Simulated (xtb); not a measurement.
ClCrO₂, charge +1, triplet, at a GFN2-xTB geometry of the parent state (such geometries of metal compounds can be far from the true shape) (the multiplicity is a formal guess); GFN2-xTB run with xtb 6.7.1.

Input for xtb:
```
$ xtb mol.xyz --gfn 2 --chrg 1 --uhf 2 --json

# file mol.xyz
4

Cr     0.30551309    -0.01734383     0.39439997
O      1.49897309    -0.68849015    -0.32476441
O     -0.54284806    -0.99267836     1.24350979
Cl    -0.88125379     0.81562353    -0.98915073
```

The log (banner, timings and long lists left out):

```
   ID    Z sym.   atoms
    1   24 Cr     1
    2    8 O      2, 3
    3   17 Cl     4

           -------------------------------------------------
          |                Calculation Setup                |
           -------------------------------------------------

           -------------------------------------------------
          |                 G F N 2 - x T B                 |
           -------------------------------------------------

          ...................................................
          :                      SETUP                      :
          :.................................................:
          :  # basis functions                  28          :
          :  # atomic orbitals                  26          :
          :  # shells                           10          :
          :  # electrons                        24          :
          :  max. iterations                   250          :
          :  Hamiltonian                  GFN2-xTB          :
          :  restarted?                      false          :
          :  GBSA solvation                  false          :
          :  PC potential                    false          :
          :  electronic temp.          300.0000000     K    :
          :  accuracy                    1.0000000          :
          :  -> integral cutoff          0.2500000E+02      :
          :  -> integral neglect         0.1000000E-07      :
          :  -> SCF convergence          0.1000000E-05 Eh   :
          :  -> wf. convergence          0.1000000E-03 e    :
          :  Broyden damping             0.4000000          :
          :  net charge                          1          :
          :  unpaired electrons                  2          :
          ...................................................

 iter      E             dE          RMSdq      gap      omega  full diag
   1     -6.5891908 -0.658919E+01  0.347E+01    0.92       0.0  T
   2     -7.8571485 -0.126796E+01  0.351E+01    0.00       1.0  T
   3    -12.4260370 -0.456889E+01  0.199E+01    0.69       1.0  T
   4    -13.3703488 -0.944312E+00  0.158E+01    0.74       1.0  T
   5    -13.0579865  0.312362E+00  0.156E+01    0.73       1.0  T
   6    -14.0363095 -0.978323E+00  0.738E+00    0.92       1.0  T
   7    -14.0384016 -0.209211E-02  0.732E+00    0.92       1.0  T
   8    -13.9037389  0.134663E+00  0.849E+00    0.91       1.0  T
   9    -13.9284306 -0.246918E-01  0.908E+00    1.19       1.0  T
  10    -14.0854155 -0.156985E+00  0.519E+00    1.12       1.0  T
  11    -14.0462598  0.391557E-01  0.650E+00    1.14       1.0  T
  12    -14.1303771 -0.841173E-01  0.254E+00    1.10       1.0  T
  13    -14.1318924 -0.151521E-02  0.251E+00    1.09       1.0  T
  14    -14.1448026 -0.129102E-01  0.155E+00    1.09       1.0  T
  15    -14.1523443 -0.754169E-02  0.665E-01    1.07       1.0  T
  16    -14.1534196 -0.107528E-02  0.377E-01    1.05       1.0  T
  17    -14.1529995  0.420016E-03  0.500E-01    1.04       1.0  T
  18    -14.1534674 -0.467871E-03  0.302E-01    1.05       1.0  T
  19    -14.1536836 -0.216164E-03  0.117E-01    1.06       1.0  T
  20    -14.1537039 -0.203059E-04  0.657E-02    1.06       1.0  T
  21    -14.1536934  0.105195E-04  0.832E-02    1.06       1.0  T
  22    -14.1537124 -0.190636E-04  0.158E-02    1.06       3.2  T
  23    -14.1537127 -0.239054E-06  0.107E-02    1.06       4.7  T
  24    -14.1537128 -0.173225E-06  0.680E-03    1.06       7.3  T
  25    -14.1537130 -0.128114E-06  0.210E-03    1.06      23.8  T
  26    -14.1537130 -0.506676E-08  0.138E-03    1.06      36.2  T
  27    -14.1537130 -0.562996E-08  0.508E-04    1.06      98.4  T
  28    -14.1537130 -0.331907E-09  0.126E-04    1.06     396.1  T

   *** convergence criteria satisfied after 28 iterations ***

 transition dipole moment (au) for excitation:          12          13
     X       Y       Z
   0.0839   0.0125  -0.0645  total (au/Debye):    0.107   0.271
 dE (eV)             :    1.562
 oscillator strength :  0.61467E-03

         :::::::::::::::::::::::::::::::::::::::::::::::::::::
         ::                     SUMMARY                     ::
         :::::::::::::::::::::::::::::::::::::::::::::::::::::
         :: total energy             -14.087806977399 Eh    ::
         :: gradient norm              0.047715110355 Eh/a0 ::
         :: HOMO-LUMO gap              1.059927736922 eV    ::
         ::.................................................::
         :: SCC energy               -14.153712830506 Eh    ::
         :: -> isotropic ES            0.158300845627 Eh    ::
         :: -> anisotropic ES         -0.002574291165 Eh    ::
         :: -> anisotropic XC          0.000682114064 Eh    ::
         :: -> dispersion             -0.002097044192 Eh    ::
         :: repulsion energy           0.065905853108 Eh    ::
         :: add. restraining           0.000000000000 Eh    ::
         :: total charge               1.000000000754 e     ::
         :::::::::::::::::::::::::::::::::::::::::::::::::::::

           -------------------------------------------------
          |                Property Printout                |
           -------------------------------------------------

    * Orbital Energies and Occupations

         #    Occupation            Energy/Eh            Energy/eV
      -------------------------------------------------------------
         1        2.0000           -1.3470719             -36.6557
         2        2.0000           -0.9730660             -26.4785
         3        2.0000           -0.9405774             -25.5944
         4        2.0000           -0.7980368             -21.7157
         5        2.0000           -0.7927635             -21.5722
         6        2.0000           -0.7872815             -21.4230
         7        2.0000           -0.7854518             -21.3732
         8        2.0000           -0.7736769             -21.0528
         9        2.0000           -0.7647758             -20.8106
        10        2.0000           -0.7539298             -20.5155
        11        1.9974           -0.7499529             -20.4073
        12        1.0026           -0.7386287             -20.0991
        13        1.0000           -0.6812350             -18.5373 (HOMO)
        14                         -0.6422834             -17.4774 (LUMO)
        15                         -0.5953860             -16.2013
        16                         -0.5368550             -14.6086
        17                         -0.5162006             -14.0465
        18                         -0.2936231              -7.9899
        19                         -0.2922558              -7.9527
        20                         -0.2809061              -7.6438
        21                         -0.2797589              -7.6126
        22                         -0.2718419              -7.3972
        23                         -0.2120163              -5.7693
        24                          0.2383882               6.4869
       ...                                ...                  ...
        26                          0.8501333              23.1333
      -------------------------------------------------------------
                  HL-Gap            0.0389516 Eh            1.0599 eV
             Fermi-level           -0.7030214 Eh          -19.1302 eV

     #   Z          covCN         q      C6AA      α(0)
     1  24 Cr       2.258     0.804   150.731    31.762
     2   8 O        0.742    -0.115    16.780     5.490
     3   8 O        0.742    -0.115    16.780     5.490
     4  17 Cl       0.776     0.427    87.162    14.281

 Mol. C6AA /au·bohr⁶  :        833.671211
 Mol. C8AA /au·bohr⁸  :      43487.448633
 Mol. α(0) /au        :         57.022141

Wiberg/Mayer (AO) data.
largest (>0.10) Wiberg bond orders for each atom

 ---------------------------------------------------------------------------
     #   Z sym  total        # sym  WBO       # sym  WBO       # sym  WBO
 ---------------------------------------------------------------------------
     1  24 Cr   5.848 --     2 O    2.164     3 O    2.164     4 Cl   1.521
     2   8 O    2.573 --     1 Cr   2.164     4 Cl   0.258     3 O    0.151
     3   8 O    2.573 --     1 Cr   2.164     4 Cl   0.258     2 O    0.151
     4  17 Cl   2.037 --     1 Cr   1.521     2 O    0.258     3 O    0.258
 ---------------------------------------------------------------------------

Topologies differ in total number of bonds
Writing topology from bond orders to xtbtopo.mol

molecular dipole:
                 x           y           z       tot (Debye)
 q only:       -0.456       0.999      -0.400
   full:       -0.446       1.887      -0.215       4.958
molecular quadrupole (traceless):
                xx          xy          yy          xz          yz          zz
 q only:       -0.431      -1.363      -0.417       3.232      -1.251       0.849
  q+dip:       -0.552      -0.782      -0.861       4.062      -0.450       1.413
   full:       -0.762      -0.876      -0.307       3.840      -0.455       1.069

           -------------------------------------------------
          | TOTAL ENERGY              -14.087806977399 Eh   |
          | GRADIENT NORM               0.047715110355 Eh/α |
          | HOMO-LUMO GAP               1.059927736922 eV   |
           -------------------------------------------------

normal termination of xtb
```
